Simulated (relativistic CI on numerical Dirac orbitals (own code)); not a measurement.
**Electric-dipole transitions in Sg XXIX**

Method of calculation: Dirac-Coulomb-Breit CI, separate exchange-only KLI orbitals for each configuration, model QED (radiative potential, 1s self-energy scaled to tabulated hydrogen-like ionisation energies), unscaled Slater integrals (own radial code, finite nucleus).

Configuration list (outside the closed core [Kr] 4d10 4f14): 5s2 5p6 5d10, 5s2 5p6 5d9 5f, 5s2 5p6 5d9 6s, 5s2 5p6 5d9 5g, 5s2 5p5 5d10 5f, 5s2 5p6 5d9 6p, 5s2 5p5 5d10 5g, 5s 5p6 5d10 5f, 5s2 5p6 5d9 6d, 5s2 5p5 5d10 6s. Double excitations out of closed p, d and f shells are left out; levels of such configurations are missing from the list, as are those of other unlisted configurations, and high levels can miss mixing partners.

```
λ vac (nm)                      Lower                       Upper   A (s⁻¹)        gf  Branching (%)
    3.9205  5s2 5p6 5d9 5f 3H°_4 [16]   5s2 5p5 5d10 5f 3G_3 [86]  3.50e+12  5.64e+00           59.6
    3.9212  5s2 5p6 5d9 5f 1H°_5 [20]   5s2 5p5 5d10 5f 3G_4 [89]  3.37e+12  7.00e+00           57.7
    4.7845      5s2 5p6 5d10 1S_0 [1]   5s2 5p6 5d9 6p 3D°_1 [29]  2.60e+12  2.68e+00           99.0
    5.3019      5s2 5p6 5d10 1S_0 [1]   5s2 5p6 5d9 5f 1P°_1 [27]  8.33e+12  1.05e+01          100.0
    6.3100   5s2 5p6 5d9 5f 3P°_1 [3]    5s2 5p6 5d9 5g 3F_2 [59]  7.96e+11  2.38e+00           29.7
    6.3146   5s2 5p6 5d9 5f 3P°_1 [3]    5s2 5p6 5d9 5g 3D_1 [58]  1.35e+12  2.42e+00           45.2
    6.4207   5s2 5p6 5d9 5f 3D°_2 [5]    5s2 5p6 5d9 5g 3F_2 [59]  1.20e+12  3.71e+00           44.8
    6.4336   5s2 5p6 5d9 5f 3D°_2 [5]    5s2 5p6 5d9 5g 3G_3 [57]  6.20e+11  2.69e+00           26.8
    6.4868   5s2 5p6 5d9 5f 1D°_2 [9]   5s2 5p5 5d10 5f 3D_3 [66]  9.81e+11  4.33e+00           39.6
    6.5032   5s2 5p6 5d9 5f 3F°_3 [6]    5s2 5p6 5d9 5g 3G_3 [57]  9.16e+11  4.07e+00           39.5
    6.5483   5s2 5p6 5d9 5f 3F°_3 [6]    5s2 5p6 5d9 5g 3G_4 [55]  6.43e+11  3.72e+00           36.7
    6.5657   5s2 5p6 5d9 5f 3G°_4 [7]    5s2 5p6 5d9 5g 3G_4 [55]  5.26e+11  3.06e+00           30.0
    6.5906  5s2 5p6 5d9 5f 3F°_4 [10]   5s2 5p5 5d10 5f 3F_4 [65]  8.28e+11  4.85e+00           37.8
    6.6086   5s2 5p6 5d9 5f 3H°_6 [8]    5s2 5p6 5d9 6d 3G_5 [56]  4.57e+11  3.29e+00           63.3
    6.6569  5s2 5p6 5d9 5f 3H°_4 [16]    5s2 5p6 5d9 5g 3I_5 [74]  1.21e+12  8.82e+00           97.0
    6.6608  5s2 5p6 5d9 5f 3D°_3 [12]   5s2 5p5 5d10 5f 3D_3 [66]  8.60e+11  4.00e+00           34.7
    6.6614   5s2 5p6 5d9 5f 3G°_4 [7]    5s2 5p6 5d9 5g 1H_5 [51]  8.97e+11  6.57e+00           71.6
    6.6726   5s2 5p6 5d9 5f 3H°_5 [4]    5s2 5p6 5d9 5g 3I_6 [50]  1.18e+12  1.02e+01           96.7
    6.6760  5s2 5p6 5d9 5f 3F°_4 [10]   5s2 5p5 5d10 5f 3G_5 [61]  6.63e+11  4.88e+00           40.4
    6.6772  5s2 5p6 5d9 5f 3G°_3 [19]    5s2 5p6 5d9 5g 3H_4 [79]  9.24e+11  5.56e+00           71.1
    6.7258  5s2 5p6 5d9 5f 3G°_5 [11]   5s2 5p5 5d10 5f 3G_5 [61]  5.26e+11  3.92e+00           32.0
    6.7710   5s2 5p6 5d9 6s 3D_3 [13]  5s2 5p5 5d10 6s 3P°_2 [64]  1.42e+12  4.89e+00           86.0
    6.8461  5s2 5p6 5d9 5f 3G°_4 [22]    5s2 5p6 5d9 5g 3H_5 [78]  1.12e+12  8.63e+00           87.0
    6.8542   5s2 5p6 5d9 5f 3H°_6 [8]    5s2 5p6 5d9 5g 3I_7 [48]  1.14e+12  1.20e+01          100.0
    6.8718  5s2 5p6 5d9 5f 1H°_5 [20]    5s2 5p6 5d9 5g 1I_6 [75]  1.16e+12  1.06e+01           99.8
    6.8757  5s2 5p6 5d9 5f 3G°_5 [11]    5s2 5p6 5d9 5g 3H_6 [52]  1.04e+12  9.58e+00           88.2
    6.9018   5s2 5p6 5d9 5f 3H°_5 [4]   5s2 5p5 5d10 5f 3G_4 [41]  5.57e+11  3.58e+00           76.5
    6.9859   5s2 5p6 5d9 5f 3H°_6 [8]   5s2 5p5 5d10 5f 3G_5 [44]  4.77e+11  3.84e+00           66.5
    9.9151  5s2 5p6 5d9 6p 3F°_3 [26]    5s2 5p6 5d9 6d 3G_4 [45]  5.25e+11  6.96e+00           55.7
    11.977   5s2 5p6 5d9 6s 3D_3 [13]   5s2 5p6 5d9 6p 3F°_4 [30]  2.90e+11  5.61e+00          100.0
```

Terms are leading LS components. Brackets give the number of a level in order of energy, since labels repeat. The list gives strong lines, with weight on those to low levels, without lines whose two gauges differ by over a factor of 2.5. Levels whose partners in the same complex of configurations lie outside the list can be far off, and so can their lines. Rates are taken at the computed energies, electric ones in the length gauge.

At this charge energies of transitions that change n are usually good to better than 1 %, and those within a shell (Δn = 0) to a few per cent.

LS names give the leading component of a level, which can be under half, so a name can repeat, a term be missing and a line seem to break the LS rules.

The calculation behind this took 1.4 s of wall time on one thread of Arm Neoverse N1. The host was shared with other jobs.
